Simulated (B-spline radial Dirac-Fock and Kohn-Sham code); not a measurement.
ΔSCF core binding energies without Breit or QED terms, calculated with a B-spline atomic structure program.

A sound run for radon as Rn⁴⁺, [Xe] 4f14 5d10 6s2 6p2: The ground state converged in 10 iterations, with total energy -23598.22886 Ha, virial ratio 1.84455 and highest orbital energy -48.03 eV. ΔSCF binding energies: K (1s) 99027.0 eV, L3 (2p3/2) 14710.4 eV, M5 (3d5/2) 2943.6 eV.

A second run, with one unsound setting: The ground state converged in 10 iterations, with total energy -23598.06395 Ha, virial ratio 1.84455 and highest orbital energy -48.03 eV. ΔSCF binding energies: K (1s) 99027.1 eV, L3 (2p3/2) 14710.6 eV, M5 (3d5/2) 2943.8 eV.

```
iter   energy (Ha)        error
   1   -23594.69709952  2.62e+00
   2   -23597.84769660  1.63e-01
   3   -23598.03725524  5.55e-02
   4   -23598.05980893  2.05e-02
   5   -23598.06370395  4.36e-03
   6   -23598.06394162  7.78e-04
   7   -23598.06394615  3.22e-04
   8   -23598.06394730  4.53e-05
   9   -23598.06394732  2.17e-06
  10   -23598.06394732  1.95e-07
```

Question: Which fault fits the second run best?
A. tolerance below the noise
B. spline order too low
C. functional not served
D. unbound anion

Answer: B. The input had order = 4: order is too low for an accurate radial basis.
